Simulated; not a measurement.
A set of 12 reactions (substitution), with CCSD(T)/CBS values in kJ/mol:

```tsv
reaction	ΔE
`C[NH][In]([F])[F]` + `O[Si](O)(Cl)Cl` → `CO[Si](O)(Cl)Cl` + `[NH2][In]([F])[F]`	6.7
`C[SiH2]C[SiH2]O` + NH₃ → `NC[SiH2]O` + `C[SiH3]`	99.2
`FC(F)(F)O[SiH](Cl)Cl` + `OBCl` → `FC(F)(F)OBCl` + `O[SiH](Cl)Cl`	7.7
`NB(F)[CH2][GeH3]` + CH₃NH₂ → `CN[CH2][GeH3]` + `NBF`	88.4
`OC([SiH3])[SiH2]Cl` + `N[SiH3]` → `OC([SiH3])N[SiH3]` + `[SiH3]Cl`	47.0
`C[Si](F)(Cl)C#N` + `C[SiH2]N[SiH3]` → `C[SiH2]N(C)[SiH3]` + `N#C[SiH](F)Cl`	104.9
`CCOC(=O)OC` + `NCF` → `CCNCF` + `COC(=O)O`	-5.5
`CN[Si](O)(F)Cl` + `C[O][GaH][OH]` → `C[O][GaH][O]C` + `N[Si](O)(F)Cl`	21.6
`C[SiH2]OB(O)O` + `O[SiH2]S[SiH2]F` → `CO[SiH2]S[SiH2]F` + `OB(O)O[SiH3]`	110.2
`N=C[SeH]` + `C[SeH]` → `C[Se]C=N` + H₂Se	-8.3
`COC(C)Cl` + `C[NH][SnH2][OH]` → `C[N](C)[SnH2][OH]` + `CC(O)Cl`	-8.0
`C=CCC#CC` + `C=N` → `C=NC#CC` + `C=CC`	22.6
```

Gas-phase electronic energies from the program, PBE0-D4/def2-TZVP geometries. CBS: MP2 limit from def2 TZ/QZ plus the TZ coupled-cluster correction, frozen cores. This one scheme is used for every species. Functionals use def2-TZVPP. B3LYP here is the variant with VWN-RPA as its local correlation; programs differ in this. def2 core potentials past Kr. For Ga, Ge, In, Se, Sn outer-core shells are correlated without core-valence functions, which leaves a few kJ/mol of doubt a bond. Scalar relativity is left out up to krypton. Each species was taken in one conformer, which may not be the lowest.

(1) Give the mean, mean absolute and largest difference (level minus CCSD(T)/CBS, kJ/mol) for: PBE-D4, r2SCAN-D4, ωB97M-V, PBE, r2SCAN, PBE0, B3LYP, HF/def2-TZVPP, MP2/def2-TZVPP, SCS-MP2/def2-TZVPP, CCSD(T)/def2-TZVPP, SCS-MP2/def2-QZVPP, MP2/CBS(def2), CCSD/CBS(def2). (An estimate is asked.)

The largest T1 diagnostic in the set is 0.016, for `[NH2][In]([F])[F]` (customary mark 0.02).

CCSD(T)/CBS is a level of theory with its own doubt, and the functionals carry their triple-zeta basis error, so these figures describe this set and don't rank the functionals.

## Answers

(1) The program gave:
| level | mean | mean absolute | largest |
| --- | --- | --- | --- |
| PBE-D4 | -3.3 | 3.8 | -24.6 |
| r2SCAN-D4 | -1.3 | 3.7 | -21.8 |
| ωB97M-V | -0.5 | 1.9 | -4.3 |
| PBE | -3.4 | 4.5 | -26.0 |
| r2SCAN | -1.3 | 3.9 | -22.4 |
| PBE0 | -1.9 | 3.4 | -17.2 |
| B3LYP | -3.7 | 6.3 | -19.0 |
| HF/def2-TZVPP | -3.5 | 7.4 | -15.8 |
| MP2/def2-TZVPP | 0.1 | 1.2 | 2.8 |
| SCS-MP2/def2-TZVPP | -1.8 | 2.4 | -5.9 |
| CCSD(T)/def2-TZVPP | -1.4 | 1.9 | -4.2 |
| SCS-MP2/def2-QZVPP | -0.9 | 1.5 | -3.1 |
| MP2/CBS(def2) | 1.6 | 2.9 | 6.5 |
| CCSD/CBS(def2) | 0.1 | 0.9 | 3.0 |

Wall-clock times of runs on species here (3 to 16 atoms): PBE-D4/def2-TZVPP single point (48 runs), 0.45 to 8.5 s each on 2 to 4 threads, plus one NVIDIA H100 GPU for 8 of the runs; B97M-V/def2-TZVPP single point (34 runs), 1.1 to 19 s each on 2 to 4 threads, plus one NVIDIA H100 GPU for one of the runs; PBE0-D4/def2-TZVP relaxation (48 runs), 2.4 s to 2.4 min each on 2 to 4 threads, plus one NVIDIA H100 GPU for 11 of the runs; PBE0-D4/def2-TZVP vibrational analysis (33 runs), 4.5 s to 6.1 min each on 2 to 4 threads, plus one NVIDIA H100 GPU for 3 of the runs. They ran on various AMD EPYC, Arm Neoverse and Intel Xeon processors (where recorded). Some hosts and some GPUs were shared, and the program was a development build.
